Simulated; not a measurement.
`[CH3][Al]([F])[NH][SiH3]` and `C[O][Al]([CH3])[F]` differ in one atom or group.

PBE0-D4/def2-TZVP geometries, multiplicity 1. Each molecule was computed in one conformer, which needn't be the lowest.

```
                             property  `[CH3][Al]([F])[NH][SiH3]`
    LUMO energy (PBE/def2-TZVPP) / eV                       -1.13
  HOMO energy (B3LYP/def2-TZVPP) / eV                       -7.54
LUMO energy (ωB97M-V/def2-TZVPP) / eV                        1.17
  LUMO energy (B3LYP/def2-TZVPP) / eV                       -0.60
 HOMO–LUMO gap (PBE0/def2-TZVPP) / eV                        7.45
    HOMO energy (PBE/def2-TZVPP) / eV                       -6.44
```

Task: What does the change do to each property? (An estimate is asked.)

Result: Computed: 
```
                             property  `C[O][Al]([CH3])[F]`  shift
    LUMO energy (PBE/def2-TZVPP) / eV                 -0.99   0.14
  HOMO energy (B3LYP/def2-TZVPP) / eV                 -8.01  -0.47
LUMO energy (ωB97M-V/def2-TZVPP) / eV                  1.31   0.14
  LUMO energy (B3LYP/def2-TZVPP) / eV                 -0.48   0.12
 HOMO–LUMO gap (PBE0/def2-TZVPP) / eV                  8.07   0.62
    HOMO energy (PBE/def2-TZVPP) / eV                 -6.70  -0.26
```

With PBE0 the HOMO falls by 0.47 eV and the LUMO rises by 0.16 eV, so the gap widens by about 0.63 eV. PBE moves the HOMO by -0.26 eV and ωB97M-V by -0.59 eV.

B3LYP here is the variant with VWN-RPA as its local correlation; programs differ in this.

Positive LUMOs are unbound, so they and the gaps depend on the basis.

Wall times of runs on species here (11 to 12 atoms): PBE0-D4/def2-TZVPP single point (2 runs), 1.9 to 2.6 s each; B97M-V/def2-TZVPP single point, 6.5 s; wB97M-V/def2-TZVPP single point (2 runs), 8 to 11 s each; PBE0-D4/def2-TZVP relaxation (2 runs), 46 to 68 s each; PBE0-D4/def2-TZVP vibrational analysis, 1.7 min. They ran on 4 threads of Arm Neoverse V2. The hosts were shared with other jobs. The program was a development build.
